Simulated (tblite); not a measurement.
Species: C7H14O2Si.
Numbering: `[CH3:1][SiH2:2][C@H:3]([O:4][CH:5]1[CH2:6][CH2:7]1)[C:8]([CH3:9])=[O:10]` (hydrogens: H11, H12, H13 on C1; H14, H15 on Si2; H16 on C3; H17 on C5; H18, H19 on C6; H20, H21 on C7; H22, H23, H24 on C9)

Structure optimised with GFN2-xTB, isolated species.

Question: List the bond lengths, angles and torsions at this level.

Answer: 
```tsv
bond	length (Å)	order
C1–Si2	1.893	single
Si2–C3	1.932	single
C3–O4	1.423	single
O4–C5	1.392	single
C5–C6	1.503	single
C6–C7	1.502	single
C3–C8	1.491	single
C8–C9	1.506	single
C8=O10	1.213	double
C5–C7	1.493	single
C1–H11, C1–H12, C1–H13	1.086	single
Si2–H14	1.466	single
Si2–H15	1.467	single
C3–H16	1.095	single
C5–H17	1.089	single
C6–H18	1.079	single
C6–H19	1.079	single
C7–H20	1.079	single
C7–H21	1.078	single
C9–H22, C9–H23, C9–H24	1.087	single
```

Bonds in one row agree within 0.01 Å and their mean is given. Orders are formal, as drawn. A selection of angles:
```tsv
angle	degrees
Si2–C1–H11	111.4
H11–C1–H12	107.6
C1–Si2–C3	110.2
C1–Si2–H14	112.8
C1–Si2–H15	112.6
C3–Si2–H14	106.2
C3–Si2–H15	105.1
H14–Si2–H15	109.5
Si2–C3–O4	102.5
Si2–C3–C8	110.3
Si2–C3–H16	108.5
O4–C3–C8	114.8
O4–C3–H16	111.0
C8–C3–H16	109.4
C3–O4–C5	113.8
O4–C5–C6	119.2
O4–C5–C7	117.1
O4–C5–H17	114.0
C6–C5–C7	60.2
C6–C5–H17	117.4
C7–C5–H17	118.7
C5–C6–C7	59.6
C5–C6–H18	118.6
C5–C6–H19	117.4
C7–C6–H18	118.9
C7–C6–H19	117.3
H18–C6–H19	114.4
C6–C7–H20	119.1
C6–C7–H21	117.5
C5–C7–C6	60.3
C5–C7–H20	118.3
C5–C7–H21	116.6
H20–C7–H21	114.5
C3–C8–C9	115.6
C3–C8–O10	121.4
C9–C8–O10	122.9
C8–C9–H22	109.3
H22–C9–H23	107.5
H22–C9–H24	110.4
```

Dihedral angles: C1–Si2–C3–O4 177° (antiperiplanar); Si2–C3–O4–C5 147° (anticlinal); C3–O4–C5–C6 -84° (synclinal); O4–C5–C6–C7 -106° (anticlinal); Si2–C3–C8–C9 94° (anticlinal); O4–C5–C7–C6 110° (anticlinal).

The 3 C–O bonds span 1.213 Å (C8=O10, drawn double) to 1.423 Å (C3–O4, drawn single), a spread of 0.210 Å. Of the pairs four or more bonds apart, O4···H23 is among the closest relative to their van der Waals radii: 2.63 Å, 97 % of the sum of Bondi's values. The 2 C–Si bonds span 1.893 Å (C1–Si2, drawn single) to 1.932 Å (Si2–C3, drawn single), a spread of 0.039 Å. The 3-membered ring C5–C6–C7 has internal angles of 59.6° to 60.3°. Si2 (SiH2 silicon) is distorted tetrahedral (angles from 105.1° to 112.8°).

Point group: C1 (no symmetry element, even within 0.4 Å). Its GFN2-xTB frequencies are all real (lowest 32 cm⁻¹). One conformer, not necessarily the lowest.

The numbers are calculated, not measured.

Wall times with 24 atoms in the input: GFN2-xTB geometry optimisation, 1.8 s; GFN2-xTB harmonic vibrations run, 2.1 s. They ran on one thread of Arm Neoverse N1. This isn't a like-for-like benchmark. The hosts were shared with other jobs.
